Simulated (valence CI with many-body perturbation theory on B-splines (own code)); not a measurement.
# Fr XLVII in three bases

Calculated by valence CI with perturbative core correlation (CI+MBPT): five valence electrons over a frozen Dirac-Fock core [Kr], radial functions for each j: 7 s, 7 p, 8 d, 6 f, 4 g, 1 h, with the one-electron correlation potential Σ1 (screened to all orders), the two-electron term Σ2, the three-electron term Σ3, Breit, model QED; selected single and double excitations, second order for the rest, scaled by the run's own slope (own B-spline code, finite nucleus).

No measured spectrum was set against this ion. As an estimate, large intervals hold to a few tenths of a per cent, small ones and those within an open d or f shell to about a per cent. Among the levels kept, up to 410 cm⁻¹ of a level comes from second order outside the variational space, and about a tenth of that is noise between levels of different J, which matters for small intervals. Only levels of the ground parity were solved; by the run's estimate the other parity begins above the list, which can be wrong where configurations are misplaced.

The reference run has the lowest level (4d3/2^4 4d5/2) J=5/2 and an ionisation energy of 2451.24 eV. Its largest variational space holds 19994 state functions.

Levels are named by their leading jj configuration (3d3/2^4 stands for four electrons in 3d with j = 3/2), which in mixed levels can hold well under half, so a name can repeat and another be missing. Letters in brackets count levels of one name in rising energy.

Changed runs:
A. basis 6 s, 6 p, 5 d, 5 f, 1 g
B. basis 5 s, 5 p, 4 d, 4 f

Excitation energies of the reference run in cm⁻¹, and shifts in cm⁻¹:

```csv
Level,Reference,A,B
(4d3/2^3 4d5/2^2) J=5/2 [a],290509,-317,-733
(4d3/2^3 4d5/2^2) J=7/2 [a],336264,-132,+154
(4d3/2^3 4d5/2^2) J=3/2 [a],342582,-110,+128
(4d3/2^3 4d5/2^2) J=11/2,346001,-33,+156
(4d3/2^3 4d5/2^2) J=9/2,364453,-77,+560
(4d3/2^3 4d5/2^2) J=5/2 [b],378343,-85,+869
(4d3/2^3 4d5/2^2) J=1/2,392799,-49,+966
(4d3/2^3 4d5/2^2) J=7/2 [b],394587,+8.7,+1041
(4d3/2^3 4d5/2^2) J=3/2 [b],463360,+133,+1567
(4d3/2^2 4d5/2^3) J=5/2 [a],622195,-350,-702
(4d3/2^2 4d5/2^3) J=7/2 [a],657474,-281,-45
(4d3/2^2 4d5/2^3) J=11/2,663406,-183,-93
Ionisation energy (eV),2451.24,-0.08,-0.22
```

Cost: 3 timed runs behind this took 41 s to 1.7 min of wall time each, on one thread of Arm Neoverse V2. The hosts were shared with other jobs.
